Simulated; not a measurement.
`ClB(Cl)Cl` + `N=C=O` → `O=C=NB(Cl)Cl` + HCl at 298.15 K and 1 bar (ligand exchange at a B–Cl bond).

Program: an electronic-structure code. Geometries: PBE0-D4/def2-TZVP. ΔE: electronic, gas phase. CCSD(T)/CBS is the MP2 limit (def2-TZVPP, def2-QZVPP) plus CCSD(T) − MP2 in def2-TZVPP, frozen cores. This one scheme is used for every species. Each species was taken in one conformer, which may not be the lowest.

```json
{"species": "`ClB(Cl)Cl`", "CCSD(T)/CBS energy (Eh)": "-1404.24732", "H − E (kJ/mol)": "34.3", "S (J/(mol·K))": "289.5"}
{"species": "`N=C=O`", "CCSD(T)/CBS energy (Eh)": "-168.51995", "H − E (kJ/mol)": "67.5", "S (J/(mol·K))": "238.3"}
{"species": "`O=C=NB(Cl)Cl`", "CCSD(T)/CBS energy (Eh)": "-1112.39409", "H − E (kJ/mol)": "72.7", "S (J/(mol·K))": "345.7"}
{"species": "HCl", "CCSD(T)/CBS energy (Eh)": "-460.38127", "H − E (kJ/mol)": "26.6", "S (J/(mol·K))": "186.8"}
```

H − E and S are ideal-gas, rigid-rotor, harmonic terms from PBE0-D4/def2-TZVP, for one conformer and one mirror image of each species. 1 Eh = 2625.50 kJ/mol, R = 8.31446 J/(mol·K).

**Question.** By hand: ΔE, ΔH, ΔS and ΔG.

**Answer.** ΔE = (-1112.39409) + (-460.38127) − (-1404.24732) − (-168.51995) = -0.00809 Eh = -21.2 kJ/mol. Δ(H − E) = 72.7 + 26.6 − 34.3 − 67.5 = -2.5, so ΔH = -23.7 kJ/mol. ΔS = 345.7 + 186.8 − 289.5 − 238.3 = 4.7 J/(mol·K). ΔG = -23.7 − 298.15 × (4.7)/1000 = -25.1 kJ/mol.

**Question.** By hand: the equilibrium constant, and the temperature at which ΔG would vanish if ΔH and ΔS stayed fixed.

**Answer.** log₁₀ K = −ΔG/(RT ln 10) = 4.4. ΔH and −TΔS have one sign here, so there is no such temperature.

The number of gas molecules stays the same, so ΔS is small and ΔH decides. A doubt of 5 kJ/mol in ΔE shifts log₁₀ K by 0.9 here. Other conformers and mirror images would add mixing entropy, several J/(mol·K) or more a flexible species. Modes under 60 cm⁻¹, often nearly free rotors, make the harmonic entropy too high. These are equilibria of isolated gas molecules and say nothing of rates. Largest T1 diagnostic: 0.018 (customary marks: 0.02 for closed shells, 0.045 for open ones).

ΔS is within the doubt of such terms, so its sign, and with it that verdict, could turn.

Wall times of runs on species here (2 to 6 atoms): PBE0-D4/def2-TZVPP single point (4 runs), 0.2 to 2 s each on 2 to 4 threads; CCSD(T)/def2-TZVPP single point (4 runs), 0.25 to 66 s each on 2 to 4 threads; MP2/def2-QZVPP single point, 9.5 s on 4 threads; PBE0-D4/def2-TZVP relaxation (4 runs), 0.65 to 45 s each on 2 to 4 threads; PBE0-D4/def2-TZVP vibrational analysis (4 runs), 1.5 to 69 s each on 2 to 4 threads; CCSD(T)/def2-QZVPP single point (3 runs), 0.95 to 50 s each on 2 to 4 threads. They ran on Arm Neoverse V1 or Arm Neoverse V2 (where recorded). Some hosts were shared, and the program was a development build.
